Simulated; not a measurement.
Species: Ni phthalocyanine, charge 0, multiplicity 1, gas phase. Level: B3LYP-D3(BJ)/def2-SVP // PBE-D3(BJ)/def2-SVP. B3LYP has the VWN-RPA correlation part, as in Gaussian. The multiplicity was assumed; other spin states weren't computed. The geometry has D4h symmetry (within 0.05 Å) and had no frequency check at the DFT level, so a distortion to lower symmetry isn't ruled out. 1 Ha = 27.2114 eV.

```csv
state (all at the geometry of the parent),total energy (Ha)
"parent, N electrons",-3174.40008
N − 1 electrons,-3174.17017
N + 1 electrons,-3174.46919
```

**Question.** Work out the vertical ionisation energy, the vertical electron affinity, and from them the chemical potential μ = −(IE + EA)/2, the hardness η = IE − EA and the electrophilicity μ²/(2η).

**Answer.** IE = E(N − 1) − E(N) = 0.22991 Ha = 6.26 eV. EA = E(N) − E(N + 1) = 0.06911 Ha = 1.88 eV. Both are measured against an electron at rest far away. Fundamental gap IE − EA = 4.38 eV. The basis has no diffuse functions, which puts the anion too high, so the affinity is too small and the gap too large. μ = −(6.26 + 1.88)/2 = -4.07 eV. η = 4.38 eV. μ²/(2η) = 1.89 eV.
